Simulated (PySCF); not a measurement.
Isomers of C4H5Cl2FSi, mass 169.952 u with the commonest isotopes. Level of theory: B3LYP/def2-SVPD in PySCF (dipole) on a GFN2-xTB geometry, gas phase. One conformer each, none proved a minimum here; rigid rotors.

Question: Order these by out-of-plane moment Σ m c² = (Ia + Ib − Ic)/2, largest first.
A. `[CH3:1][C:2]#[C:3][SiH2:4][C:5]([F:6])([Cl:7])[Cl:8]` with C3–Si4–C5–F6 180°
B. `[F:1][CH2:2][CH:3]=[C:4]=[CH:5][SiH:6]([Cl:7])[Cl:8]` with F1–C2–C3–C4 2°, C4–C5–Si6–Cl7 -15°
C. `[CH3:1][C:2]#[C:3][C:4]([Cl:5])([Cl:6])[SiH2:7][F:8]` with C3–C4–Si7–F8 -56°
D. `C(C#C[SiH2]C)(Cl)(F)Cl`

Answer: C (153.88 u·Å²), A (151.07 u·Å²), D (72.79 u·Å²), B (60.21 u·Å²).

Question: Order these by rotational constant A, smallest first.
A. `[CH3:1][C:2]#[C:3][SiH2:4][C:5]([F:6])([Cl:7])[Cl:8]` with C3–Si4–C5–F6 180°
B. `[CH3:1][C:2]#[C:3][C:4]([Cl:5])([Cl:6])[SiH2:7][F:8]` with C3–C4–Si7–F8 -56°
C. `[F:1][CH2:2][CH:3]=[C:4]=[CH:5][SiH:6]([Cl:7])[Cl:8]` with F1–C2–C3–C4 2°, C4–C5–Si6–Cl7 -15°
D. `C[SiH2]C#CC(F)(Cl)Cl`

Answer: B (1166 MHz), A (1647 MHz), D (1993 MHz), C (2229 MHz).

Question: Order these by radius of gyration √(Σ m r²/M), smallest first.
A. `[CH3:1][C:2]#[C:3][C:4]([Cl:5])([Cl:6])[SiH2:7][F:8]` with C3–C4–Si7–F8 -56°
B. `[F:1][CH2:2][CH:3]=[C:4]=[CH:5][SiH:6]([Cl:7])[Cl:8]` with F1–C2–C3–C4 2°, C4–C5–Si6–Cl7 -15°
C. `[CH3:1][C:2]#[C:3][SiH2:4][C:5]([F:6])([Cl:7])[Cl:8]` with C3–Si4–C5–F6 180°
D. `C[SiH2]C#CC(F)(Cl)Cl`

Answer: A (2.234 Å), C (2.293 Å), B (2.543 Å), D (2.626 Å).

| SMILES | point group | Ia (u·Å²) | Ib (u·Å²) | Ic (u·Å²) | κ | μa (D) | μb (D) | μc (D) |
| --- | --- | --- | --- | --- | --- | --- | --- | --- |
| C[SiH2]C#CC(F)(Cl)Cl | C1 | 253.55 | 991.56 | 1099.52 | -0.93 | 2.95 | 0.18 | 0.38 |
| FCC=C=C[SiH](Cl)Cl | C1 | 226.72 | 932.84 | 1039.14 | -0.94 | 1.78 | 0.42 | 1.19 |
| CC#C[SiH2]C(F)(Cl)Cl | – | 306.90 | 737.64 | 742.40 | -0.99 | 3.32 | 0.52 | 0.00 |
| CC#CC(Cl)(Cl)[SiH2]F | C1 | 433.38 | 568.51 | 694.13 | -0.27 | 1.81 | 0.59 | 1.36 |

Cost: 4 timed runs behind this (TDDFT B3LYP/def2-SVPD; inputs of 13 atoms) took 54 to 93 s of wall time each, on one thread of Arm Neoverse N1 or Arm Neoverse V1. The hosts were shared with other jobs, which can slow a run.
